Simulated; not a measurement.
Exchange energies: the exact (Fock) value of the Kohn-Sham orbitals and density-functional approximations, in hartree. Species: Ne [Ne]; Mc [Rn] 5f14 6d10 7s2 7p3; Al3+ [Ne]; As [Ar] 3d10 4s2 4p3. Method: non-relativistic Kohn-Sham, r2SCAN, spin-polarised, spherical densities, point nucleus; meta-GGA in the generalised Kohn-Sham scheme; computed with a radial shooting solver on a logarithmic mesh with Libxc functionals. Every spin shell is full or empty, so the densities are truly spherical. Functionals are evaluated on that one density, not self-consistently.

functional        Ne        Mc      Al3+        As
exact       -12.0746  -620.501  -17.4302  -81.4371
LDA          -11.016   -600.23   -15.922   -76.847
B88          -12.120   -620.51   -17.420   -81.574
revPBE       -12.118   -618.60   -17.406   -81.346
RPBE         -12.141   -618.75   -17.432   -81.409
PW86         -12.203   -617.14   -17.511   -81.599
revTPSS      -12.093   -614.86   -17.370   -80.879
SCAN         -12.140   -620.02   -17.487   -81.697
r2SCAN       -12.121   -618.71   -17.451   -81.491
Tao-Mo       -12.134   -615.19   -17.420   -81.003
TASK         -11.774   -610.48   -16.996   -79.442
MVS          -12.096   -620.48   -17.410   -81.530

Run times: 4 timed runs behind this took 0.15 to 0.5 s of wall time each, on one thread (processor not recorded).
